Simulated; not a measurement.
Results of a calculation; reference values are marked as such.
Species: Pd XXIX. Configuration: [Ar] (the NIST ground configuration). Level of theory: scalar-relativistic Kohn-Sham, r2SCAN, spin-polarised, spherical densities, finite nucleus; meta-GGA in the generalised Kohn-Sham scheme; Fermi nuclear charge, rms radius 4.5318 fm (a radial shooting solver on a logarithmic mesh with Libxc functionals).

Local quantities along the radius. ELF = 1/(1 + alpha^2) is the electron localisation function; alpha = (tau - tau_W)/tau_unif compares the Pauli kinetic energy density with that of the uniform gas (summed over spins). tau is taken from the large components.

| r (bohr) | ELF | alpha |
|---|---|---|
| 0.002097 | 0.999 | 0.02398 |
| 0.002624 | 0.999 | 0.02510 |
| 0.003256 | 0.999 | 0.02681 |
| 0.004074 | 0.999 | 0.02946 |
| 0.005056 | 0.999 | 0.03323 |
| 0.006326 | 0.998 | 0.03905 |
| 0.007851 | 0.998 | 0.04759 |
| 0.009822 | 0.996 | 0.06158 |
| 0.01219 | 0.993 | 0.08389 |
| 0.01525 | 0.985 | 0.1245 |
| 0.01893 | 0.963 | 0.1973 |
| 0.02349 | 0.897 | 0.3379 |
| 0.02939 | 0.722 | 0.6207 |
| 0.03648 | 0.470 | 1.062 |
| 0.04563 | 0.325 | 1.441 |
| 0.05664 | 0.378 | 1.282 |
| 0.07085 | 0.593 | 0.8285 |
| 0.08794 | 0.772 | 0.5432 |
| 0.11 | 0.826 | 0.4584 |
| 0.1365 | 0.703 | 0.6501 |
| 0.1708 | 0.258 | 1.696 |
| 0.212 | 0.154 | 2.348 |
| 0.2652 | 0.573 | 0.8624 |
| 0.3292 | 0.868 | 0.3895 |
| 0.4086 | 0.891 | 0.3499 |
| 0.5111 | 0.777 | 0.5362 |
| 0.6344 | 0.384 | 1.266 |
| 0.7936 | 0.037 | 5.135 |
| 0.985 | 0.001 | 35.40 |

On this mesh the ELF has minima near r = 0.046, 0.19 bohr, which separate the shells, and maxima near 0.11 (0.83), 0.37 (0.90).

Self-consistent cycle (total energy in hartree, residual of the potential): 1: -4489.635276, 5e+01; 2: -4500.072819, 3e+01; 3: -4508.580576, 5e-01; 4: -4508.593579, 2e-01; 5: -4508.603571, 6e-03; 6: -4508.603513, 2e-03; 7: -4508.603525, 8e-05; 8: -4508.603525, 1e-05; 9: -4508.603525, 7e-06; 10: -4508.603525, 8e-06; 11: -4508.603525, 8e-07.

Time and hardware: the run behind this took 0.12 s (wall time) on one thread of AMD EPYC 7R43. The host was shared with other jobs.
